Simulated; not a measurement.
Reactions of C2H8BNSi, SMILES `CB1CN1[SiH3]`.

Gas-phase electronic energies from the program, PBE0-D4/def2-TZVP geometries. CBS: MP2 limit from def2 TZ/QZ plus the TZ coupled-cluster correction, frozen cores. This one scheme is used for every species. DFT in def2-TZVPP. B3LYP here is the variant with VWN-RPA as its local correlation; programs differ in this. def2 core potentials past Kr. For Mo, Na outer-core shells are correlated without core-valence functions, which leaves a few kJ/mol of doubt a bond. Each species was taken in one conformer, which may not be the lowest.

```
                                                                                reaction  CCSD/CBS(def2) (eV)  HF/CBS(def2) (eV)  MP2/CBS(def2) (eV)  B3LYP-D4 (eV)  CCSD(T)/CBS(def2) (eV)
                                     `CB1CN1[SiH3]` + `N=CF` → `F/C=N/[SiH3]` + `CB1CN1`                 0.28               0.30                0.26           0.26                    0.28
                                                          `CB1CN1[SiH3]` → `BN[SiH2]C=C`                -0.65              -0.79               -0.56          -0.62                   -0.66
                                                         `CB1CN1[SiH3]` → `B[SiH](C)N=C`                 1.37               1.20                1.55           1.36                    1.37
                                                        `CB1CN1[SiH3]` → `BN([SiH3])C=C`                -0.11              -0.20               -0.05          -0.15                   -0.14
                                `CB1CN1[SiH3]` + `[Na][SH]` → `[SiH3]N1BC1` + `C[S][Na]`                 0.97               0.97                0.95           0.94                    0.95
`CB1CN1[SiH3]` + `C[N]=[Mo](=[O])([OH])[F]` → `C[N]=[Mo](=[O])([F])[O]C` + `[SiH3]N1BC1`                 1.01               0.91                1.03           0.94                    0.99
                                                          `CB1CN1[SiH3]` → `C=C[SiH2]BN`                 0.05               0.07                0.19           0.04                    0.02
                                                        `CB1CN1[SiH3]` → `C=C([SiH3])BN`                -0.34              -0.37               -0.26          -0.36                   -0.37
                                   `CB1CN1[SiH3]` + `CC(O)O` → `CC(O)O[SiH3]` + `CB1CN1`                -0.04              -0.05               -0.02          -0.05                   -0.03
                                 `CB1CN1[SiH3]` + `CCB(O)S` → `CCB(S)O[SiH3]` + `CB1CN1`                -0.14              -0.17               -0.12          -0.15                   -0.13
```

Largest T1 diagnostic: 0.022, for `C[N]=[Mo](=[O])([OH])[F]`.

Wall-clock times of runs on species here (3 to 15 atoms): PBE0-D4/def2-TZVPP single point (18 runs), 0.7 to 11 s each on 2 to 8 threads, plus one NVIDIA H100 GPU for 3 of the runs; B3LYP-D4/def2-TZVPP single point (18 runs), 0.8 to 12 s each on 2 to 8 threads, plus one NVIDIA H100 GPU for 3 of the runs; PBE0-D4/def2-TZVP relaxation (18 runs), 3.2 to 77 s each on 2 to 8 threads, plus one NVIDIA H100 GPU for 3 of the runs; CCSD(T)/def2-TZVPP single point (18 runs), 1.4 s to 5 min each on 2 to 8 threads, plus one NVIDIA H100 GPU for 3 of the runs; PBE0-D4/def2-TZVP vibrational analysis (13 runs), 5.5 s to 5 min each on 2 to 8 threads, plus one NVIDIA H100 GPU for 2 of the runs. They ran on various AMD EPYC, Arm Neoverse and Intel Xeon processors (where recorded). Some hosts and some GPUs were shared, so the times are rough. The program was a development build.
